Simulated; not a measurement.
Someone proposes this structure and relaxes it. Si(Me)3(NMe2), ligands placed rigidly round Si4: trigonal monopyramidal.

```xyz
22

C     -0.9735    -0.7126     1.4485
N     -0.0641     0.1164     0.6940
C      1.1322     0.4063     1.4463
Si    -0.0641     0.1164    -1.0388
C      1.8533     0.1164    -1.0388
C     -1.0164     1.7659    -1.0388
C     -1.0169    -1.5338    -1.0388
H     -1.8983    -0.8461     0.8965
H     -0.5439    -1.6982     1.6622
H     -1.2024    -0.2292     2.4008
H      1.7072    -0.5008     1.6663
H      1.7639     1.0907     0.8895
H      0.8629     0.8740     2.3958
H      2.2495    -0.1480    -0.0619
H      2.2537    -0.5940    -1.7550
H      2.2520     1.0941    -1.2961
H     -0.3552     2.6153    -0.9089
H     -1.7629     1.8011    -0.2516
H     -1.5394     1.8963    -1.9806
H     -1.0461    -1.9511    -0.0385
H     -0.5482    -2.2726    -1.6812
H     -2.0431    -1.4066    -1.3706
```
Charge 0, spin multiplicity 1.

Calculation: PBE0/def2-SVP, restricted as run.

After 24 energy evaluations the energy has fallen by 68.4 kcal/mol and the intended bonds are there, in a shape that is tetrahedral. The end point (Cs): minimum.

Final geometry:
Distances (Å): C1–N2 1.440, C1–H8 1.100, C1–H9 1.108, C1–H10 1.111, N2–C3 1.439, N2–Si4 1.754, C3–H11 1.107, C3–H12 1.100, C3–H13 1.111, Si4–C5 1.882, Si4–C6 1.889, Si4–C7 1.882, C5–H14 1.101, C5–H15 1.102, C5–H16 1.101, C6–H17 1.102, C6–H18 1.102, C6–H19 1.102, C7–H20 1.101, C7–H21 1.102, C7–H22 1.101; angles (°): N2–C1–H8 111.2, N2–C1–H9 111.0, N2–C1–H10 113.2, H8–C1–H9 107.0, H8–C1–H10 107.4, H9–C1–H10 106.7, C1–N2–C3 112.9, C1–N2–Si4 121.7, C3–N2–Si4 121.8, N2–C3–H11 111.0, N2–C3–H12 111.2, N2–C3–H13 113.2, H11–C3–H12 107.0, H11–C3–H13 106.7, H12–C3–H13 107.4, N2–Si4–C5 108.6, N2–Si4–C6 112.7, N2–Si4–C7 108.6, C5–Si4–C6 108.7, C5–Si4–C7 109.5, C6–Si4–C7 108.7, Si4–C5–H14 111.2, Si4–C5–H15 109.6, Si4–C5–H16 112.7, H14–C5–H15 107.9, H14–C5–H16 108.1, H15–C5–H16 107.1, Si4–C6–H17 111.1, Si4–C6–H18 111.1, Si4–C6–H19 111.5, H17–C6–H18 107.6, H17–C6–H19 107.7, H18–C6–H19 107.6, Si4–C7–H20 111.2, Si4–C7–H21 109.6, Si4–C7–H22 112.7, H20–C7–H21 107.9, H20–C7–H22 108.1, H21–C7–H22 107.1.

Bonds are judged by distance (1.2 times the sum of covalent radii, 1.32 for bridging hydrogen, 1.5 where pieces are held stiffly; atoms across a flat four-ring of two O, N, S or halogen bridges, and doubly bridged s-block atoms, are not joined).

The first relaxation and Hessian took roughly 30 core-minutes.
